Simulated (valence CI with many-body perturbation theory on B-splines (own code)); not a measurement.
**E1 line list for Pa⁸⁶⁺**

Level of theory: valence CI with perturbative core correlation (CI+MBPT): three valence electrons over a frozen Dirac-Fock core [He], radial functions for each j: 11 s, 11 p, 9 d, 7 f, 5 g, 2 h, 1 i, with the one-electron correlation potential Σ1 (screened to all orders), the two-electron term Σ2, the three-electron term Σ3, Breit, model QED; selected single and double excitations, second order for the rest (own B-spline code, finite nucleus).

No measured spectrum was set against this ion. As an estimate, large intervals hold to a few tenths of a per cent, small ones and those within an open d or f shell to about a per cent.

Lines 1 to 50 of 269 in falling wavelength, among levels below 192720 × 10³ cm⁻¹, chosen from the strongest by gf and those to the six lowest levels. Wavelengths and rates use the calculated energies. Electric multipoles are in the length gauge, E1 and E2 with the static RPA response of the core. Weak lines are less certain than strong ones. Lines between different terms over intervals too small for the method are left out, as are lines whose strength nearly cancels. The highest levels of a list are the least certain.

Levels are named by their leading jj configuration (3d3/2^4 stands for four electrons in 3d with j = 3/2), which in mixed levels can hold well under half, so a name can repeat and another be missing. Letters in brackets count levels of one name in rising energy.

```csv
λ vac (nm),Upper,Lower,A (s⁻¹),S (a.u.)
3.809,(2s 2p1/2 2p3/2) J=5/2,(2s^2 2p3/2) J=3/2,1.40e+10,2.29e-03
3.606,(2p1/2^2 3d5/2) J=5/2,(2p1/2^2 3p3/2) J=3/2,2.40e+11,3.33e-02
3.592,(2s 2p3/2 3d5/2) J=7/2 [a],(2s 2p3/2 3p3/2) J=5/2 [a],1.38e+11,2.53e-02
3.582,(2p1/2 2p3/2 3d5/2) J=7/2 [b],(2p1/2 2p3/2 3p3/2) J=5/2 [b],1.61e+11,2.93e-02
3.553,(2p1/2 2p3/2 3d5/2) J=7/2 [a],(2p1/2 2p3/2 3p3/2) J=5/2 [a],2.15e+11,3.81e-02
3.544,(2s 2p3/2 3d5/2) J=9/2,(2s 2p3/2 3p3/2) J=7/2,2.27e+11,4.99e-02
3.536,(2p1/2 2p3/2 3d5/2) J=9/2,(2p1/2 2p3/2 3p3/2) J=7/2,2.02e+11,4.40e-02
3.530,(2s 2p1/2 3d5/2) J=5/2 [a],(2s 2p1/2 3p3/2) J=3/2 [a],2.27e+11,2.96e-02
3.523,(2s 2p1/2 3d5/2) J=7/2,(2s 2p1/2 3p3/2) J=5/2,1.98e+11,3.42e-02
3.512,(2s 2p3/2 3d5/2) J=5/2 [b],(2s 2p3/2 3p3/2) J=3/2 [b],2.13e+11,2.73e-02
3.477,(2s 2p1/2 3d5/2) J=5/2 [b],(2s 2p1/2 3p3/2) J=3/2 [b],2.05e+11,2.55e-02
3.467,(2s 2p3/2 3d5/2) J=7/2 [b],(2s 2p3/2 3p3/2) J=5/2 [b],2.59e+11,4.27e-02
3.457,(2s^2 3d5/2) J=5/2,(2s^2 3p3/2) J=3/2,2.63e+11,3.22e-02
3.121,(2s 2p1/2^2) J=1/2,(2s^2 2p1/2) J=1/2,4.64e+10,1.39e-03
3.054,(2p1/2^2 2p3/2) J=3/2,(2s 2p1/2 2p3/2) J=3/2 [b],2.98e+10,1.68e-03
2.893,(2s 2p1/2 2p3/2) J=3/2 [b],(2s^2 2p3/2) J=3/2,2.24e+10,1.07e-03
2.892,(2s 2p1/2 2p3/2) J=1/2,(2s^2 2p3/2) J=3/2,3.12e+10,7.45e-04
2.436,(2p1/2^2 2p3/2) J=3/2,(2s 2p1/2 2p3/2) J=5/2,1.24e+11,3.55e-03
2.246,(2p1/2^2 2p3/2) J=3/2,(2s 2p1/2 2p3/2) J=3/2 [a],3.01e+10,6.72e-04
1.057,(2p1/2 2p3/2 3d3/2) J=5/2 [b],(2p1/2 2p3/2 3p1/2) J=3/2 [b],4.29e+12,1.50e-02
1.054,(2s 2p1/2 3d3/2) J=3/2 [b],(2s 2p1/2 3p1/2) J=1/2 [b],4.05e+12,9.35e-03
1.052,(2p1/2 2p3/2 3d3/2) J=3/2 [b],(2p1/2 2p3/2 3p1/2) J=3/2 [b],4.47e+12,1.03e-02
1.027,(2s 2p3/2 3d3/2) J=5/2 [a],(2s 2p3/2 3p1/2) J=3/2 [a],3.51e+12,1.13e-02
1.026,(2s 2p3/2 3d3/2) J=5/2 [a],(2s 2p3/2 3p1/2) J=5/2,4.03e+12,1.29e-02
1.024,(2s 2p3/2 3d3/2) J=3/2 [b],(2s 2p3/2 3p1/2) J=1/2,4.10e+12,8.68e-03
1.021,(2s 2p3/2 3d3/2) J=5/2 [b],(2s 2p3/2 3p1/2) J=3/2 [b],7.66e+12,2.42e-02
1.020,(2s 2p3/2 3d3/2) J=3/2 [a],(2s 2p3/2 3p1/2) J=3/2 [a],6.14e+12,1.29e-02
1.019,(2s^2 3d3/2) J=3/2,(2s^2 3p1/2) J=1/2,7.45e+12,1.56e-02
1.018,(2s 2p3/2 3d3/2) J=7/2,(2s 2p3/2 3p1/2) J=5/2,7.58e+12,3.16e-02
1.018,(2p1/2^2 3d3/2) J=3/2,(2p1/2^2 3p1/2) J=1/2,7.70e+12,1.60e-02
1.016,(2p1/2 2p3/2 3d3/2) J=5/2 [a],(2p1/2 2p3/2 3p1/2) J=3/2 [a],6.04e+12,1.87e-02
1.014,(2s 2p1/2 3d3/2) J=3/2 [a],(2s 2p1/2 3p1/2) J=1/2 [a],7.39e+12,1.52e-02
1.013,(2s 2p3/2 3d3/2) J=1/2 [a],(2s 2p3/2 3p1/2) J=3/2 [a],8.03e+12,8.23e-03
1.012,(2p1/2 2p3/2 3d3/2) J=7/2,(2p1/2 2p3/2 3p1/2) J=5/2,7.81e+12,3.19e-02
1.011,(2s 2p1/2 3d3/2) J=5/2,(2s 2p1/2 3p1/2) J=3/2,7.69e+12,2.35e-02
1.011,(2p1/2 2p3/2 3d3/2) J=3/2 [a],(2p1/2 2p3/2 3p1/2) J=1/2,4.34e+12,8.84e-03
1.009,(2s 2p3/2 3d3/2) J=1/2 [b],(2s 2p3/2 3p1/2) J=1/2,6.82e+12,6.91e-03
1.008,(2s 2p3/2 3p3/2) J=3/2 [a],(2s 2p3/2 3s) J=3/2 [a],9.10e+12,1.84e-02
1.006,(2p1/2 2p3/2 3p3/2) J=3/2 [a],(2p1/2 2p3/2 3s) J=3/2 [b],4.54e+12,9.12e-03
1.005,(2s 2p1/2 3p3/2) J=3/2 [b],(2s 2p1/2 3s) J=1/2 [b],6.17e+12,1.24e-02
1.002,(2s 2p1/2 3p3/2) J=1/2,(2s 2p1/2 3s) J=1/2 [b],9.55e+12,9.50e-03
1.002,(2p1/2 2p3/2 3d3/2) J=1/2 [a],(2p1/2 2p3/2 3p1/2) J=1/2,7.12e+12,7.07e-03
1.001,(2p1/2 2p3/2 3p3/2) J=7/2,(2p1/2 2p3/2 3s) J=5/2,1.01e+13,3.99e-02
0.9988,(2p1/2 2p3/2 3p3/2) J=5/2 [a],(2p1/2 2p3/2 3s) J=3/2 [a],1.07e+13,3.16e-02
0.9985,(2s 2p3/2 3p3/2) J=5/2 [b],(2s 2p3/2 3s) J=3/2 [b],1.11e+13,3.26e-02
0.9957,(2p1/2 2p3/2 3d3/2) J=5/2 [b],(2p1/2 2p3/2 3p1/2) J=5/2,2.68e+12,7.83e-03
0.9950,(2s 2p1/2 3d3/2) J=3/2 [b],(2s 2p1/2 3p1/2) J=3/2,3.48e+12,6.76e-03
0.9891,(2s 2p3/2 3p3/2) J=7/2,(2s 2p3/2 3s) J=5/2,1.22e+13,4.67e-02
0.9874,(2s 2p3/2 3p3/2) J=5/2 [a],(2s 2p3/2 3s) J=3/2 [a],5.23e+12,1.49e-02
0.9820,(2s 2p3/2 3p3/2) J=1/2 [a],(2s 2p3/2 3s) J=3/2 [a],1.05e+13,9.85e-03
```

The calculation behind this took 5.2 min of wall time on one thread of AMD EPYC 7R43 (Zen 3). The host was shared with other jobs.
